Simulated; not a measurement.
Db3+, 102 electrons, occupied as [Hg] 5f14 6p5 6d3 (not the ground configuration). Calculated with a radial shooting solver on a logarithmic mesh with Libxc functionals: scalar-relativistic Kohn-Sham, exchange-only B88, spin-polarised, spherical densities, point nucleus; open shells are filled with parallel spins first (spin-orbit coupling, left out, can overturn this in heavy ions).

Normalised radial functions P(r) = r R(r), r in bohr:

| r | 6d down |
|---|---|
| 0.0005556 | 0.0000 |
| 0.000753 | 0.0000 |
| 0.00102 | 0.0000 |
| 0.001383 | 0.0000 |
| 0.001874 | 0.0001 |
| 0.00254 | 0.0002 |
| 0.003443 | 0.0004 |
| 0.004666 | 0.0009 |
| 0.006273 | 0.0020 |
| 0.008502 | 0.0042 |
| 0.01152 | 0.0089 |
| 0.01562 | 0.0180 |
| 0.02116 | 0.0351 |
| 0.02868 | 0.0639 |
| 0.03887 | 0.1059 |
| 0.05268 | 0.1531 |
| 0.0714 | 0.1776 |
| 0.09676 | 0.1334 |
| 0.1311 | -0.0080 |
| 0.1777 | -0.1858 |
| 0.2409 | -0.2316 |
| 0.3264 | -0.0247 |
| 0.4424 | 0.2832 |
| 0.5996 | 0.3390 |
| 0.8061 | 0.0151 |
| 1.093 | -0.4622 |
| 1.481 | -0.7568 |
| 2.007 | -0.7425 |
| 2.72 | -0.5137 |
| 3.686 | -0.2476 |
| 4.995 | -0.0752 |
| 6.77 | -0.0122 |

6d down (empty): eigenvalue -25.536 eV, 3 radial nodes at r = 0.129, 0.334, 0.814 bohr, <r> = 2.04 bohr, 90 % of the charge inside 3.06 bohr.

Cost: the run behind this took 0.53 s of wall time on one thread (processor not recorded).
